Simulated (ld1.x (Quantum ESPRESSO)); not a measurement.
Pseudopotential generation for astatine: RRKJ, PBE, fully relativistic.

Input for ld1.x (Quantum ESPRESSO) 7.5:

```
&input
   title='At', zed=85., rel=2, dft='PBE', iswitch=3,
   config='[Xe] 4f14 5d10 6s2 6p5', rel_dist='average',
   nld=3, rlderiv=1.90, eminld=-3.0, emaxld=5.0, deld=0.02
 /
 &inputp
   pseudotype=2, tm=.false., lloc=-2, rcloc=1.10,
   nlcc=.false.,
   file_pseudopw='At.UPF', file_wfcaegen='ae.wfc', file_wfcncgen='nc.wfc', file_beta='beta', file_chi='chi'
 /
2
6S  1  0   2.00   0.00  1.30  1.30  0.0
6P  2  1   5.00   0.00  1.75  1.75  0.0
 &test
   configts(1)='6s2 6p5'
 /
```

Command:

```bash
ld1.x < At.in > At.out
```

Output (shortened: banner, matrices, multipoles, cross overlaps and the repeated all-electron block are left out):

```
[... start of the log left out ...]
     s(4F/4F) =  1.000000  <r> =   0.4208  <r2> =    0.2102  r(max) =   0.3312
     s(5D/5D) =  1.000000  <r> =   1.1027  <r2> =    1.3963  r(max) =   0.9463
     s(5D/5D) =  1.000000  <r> =   1.1400  <r2> =    1.4939  r(max) =   0.9825
     s(6S/6S) =  1.000000  <r> =   1.9579  <r2> =    4.3236  r(max) =   1.7243
     s(6P/6P) =  1.000000  <r> =   2.3752  <r2> =    6.4682  r(max) =   1.9785
     s(6P/6P) =  1.000000  <r> =   2.7580  <r2> =    8.7754  r(max) =   2.2702

     ------------------------ End of All-electron run ------------------------

     --------------------- Generating NC pseudopotential ---------------------

      Generating local potential from pseudized AE potential:
      Matching radius rcloc =   1.1000
      Enforcing V''(0)=0 (lloc=-2)

      Local pseudo, rcloc= 1.113 Estimated cut-off energy=    25.48 Ry

     Fully relativistic calculation: |psi|^2

     Wfc 6S LC norm =  0.99985023 SC norm =  0.00014376 missing  0.00000600

     Wfc 6P LC norm =  0.99990071 SC norm =  0.00009879 missing  0.00000049

     Wfc 6P LC norm =  0.99992765 SC norm =  0.00006331 missing  0.00000904
     Message from routine compute phi:
     negative determinant

      ld=   1.797734 f2ae  3.610550 faenor  0.120059
           0        1286        1285   100.21809323022492

 %%%%%%%%%%%%%%%%%%%%%%%%%%%%%%%%%%%%%%%%%%%%%%%%%%%%%%%%%%%%%%%%%%%%%%%%%%%%%%
     Error in routine compute_chi (1):
     n is too large
 %%%%%%%%%%%%%%%%%%%%%%%%%%%%%%%%%%%%%%%%%%%%%%%%%%%%%%%%%%%%%%%%%%%%%%%%%%%%%%

     stopping ...
```

The run stopped because the Bessel-function wave could not be built (negative determinant in compute_phi), and the routine for χ then failed on it.

The run took about 0.81 s on one core of a shared server CPU.
